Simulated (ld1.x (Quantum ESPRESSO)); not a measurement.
No: ultrasoft pseudisation with LDA (PZ), non-relativistic reference atom.

ld1.x (Quantum ESPRESSO) 7.5 was run on this input:

```
&input
   title='No', zed=102., rel=0, dft='PZ', iswitch=3,
   config='[Rn] 5f14 6d0 7s1.5 7p0',
   nld=4, rlderiv=4.00, eminld=-3.0, emaxld=5.0, deld=0.02
 /
 &inputp
   pseudotype=3, tm=.true., lloc=-1, rcloc=1.85,
   nlcc=.true., rcore=0.60,
   file_pseudopw='No.UPF', file_wfcaegen='ae.wfc', file_wfcncgen='nc.wfc', file_beta='beta', file_chi='chi', file_wfcusgen='us.wfc'
 /
8
7S  1  0   1.50   0.00  2.50  3.35  0.0
7S  1  0   0.00   1.25  2.50  3.35  0.0
7P  2  1   0.00   0.00  2.80  3.70  0.0
7P  2  1   0.00   1.60  2.80  3.70  0.0
6D  3  2   0.00   0.00  2.50  3.10  0.0
6D  3  2   0.00   0.65  2.50  3.10  0.0
5F  4  3  14.00   0.00  0.70  1.00  0.0
5F  4  3   0.00  -0.60  0.70  1.00  0.0
 &test
   configts(1)='5f14 6d0 7s1.5 7p0'
 /
```

Command:

```bash
ld1.x < No.in > No.out
```

Output (shortened: banner, matrices, multipoles, cross overlaps and the repeated all-electron block are left out):

```
[... start of the log left out ...]
       Zero norm: self consistency problem; state:  3 (l=  0, j=0.0)
       Zero norm: self consistency problem; state:  3 (l=  0, j=0.0)

       Warning: n=4, l=3 expected 0 nodes, found 1
       Setting wfc to zero for this iteration
       (This warning will only be printed once per wavefunction)

       Zero norm: self consistency problem; state:  3 (l=  0, j=0.0)
       Zero norm: self consistency problem; state:  3 (l=  0, j=0.0)
       Zero norm: self consistency problem; state:  3 (l=  0, j=0.0)
       Zero norm: self consistency problem; state:  3 (l=  0, j=0.0)
       Zero norm: self consistency problem; state:  3 (l=  0, j=0.0)
       Zero norm: self consistency problem; state:  3 (l=  0, j=0.0)
       Zero norm: self consistency problem; state:  3 (l=  0, j=0.0)
       Zero norm: self consistency problem; state:  3 (l=  0, j=0.0)
       Zero norm: self consistency problem; state:  3 (l=  0, j=0.0)
       Zero norm: self consistency problem; state:  3 (l=  0, j=0.0)
       Zero norm: self consistency problem; state:  3 (l=  0, j=0.0)
       Zero norm: self consistency problem; state:  3 (l=  0, j=0.0)
       Zero norm: self consistency problem; state:  3 (l=  0, j=0.0)
       Zero norm: self consistency problem; state:  3 (l=  0, j=0.0)
       Zero norm: self consistency problem; state:  3 (l=  0, j=0.0)
       Zero norm: self consistency problem; state:  3 (l=  0, j=0.0)
       Zero norm: self consistency problem; state:  3 (l=  0, j=0.0)
       Zero norm: self consistency problem; state:  3 (l=  0, j=0.0)
       Zero norm: self consistency problem; state:  3 (l=  0, j=0.0)
       Zero norm: self consistency problem; state:  3 (l=  0, j=0.0)
       Zero norm: self consistency problem; state:  3 (l=  0, j=0.0)
       Zero norm: self consistency problem; state:  3 (l=  0, j=0.0)

 %%%%%%%%%%%%%%%%%%%%%%%%%%%%%%%%%%%%%%%%%%%%%%%%%%%%%%%%%%%%%%%%%%%%%%%%%%%%%%
     Error in routine run_pseudo (1):
     Errors in PS-KS equation
 %%%%%%%%%%%%%%%%%%%%%%%%%%%%%%%%%%%%%%%%%%%%%%%%%%%%%%%%%%%%%%%%%%%%%%%%%%%%%%

     stopping ...
```

The run stopped because the pseudo-atom solver did not find the valence states with the expected number of nodes, which is the usual sign of a ghost state.

The run took about 0.67 s on one core of a shared server CPU.
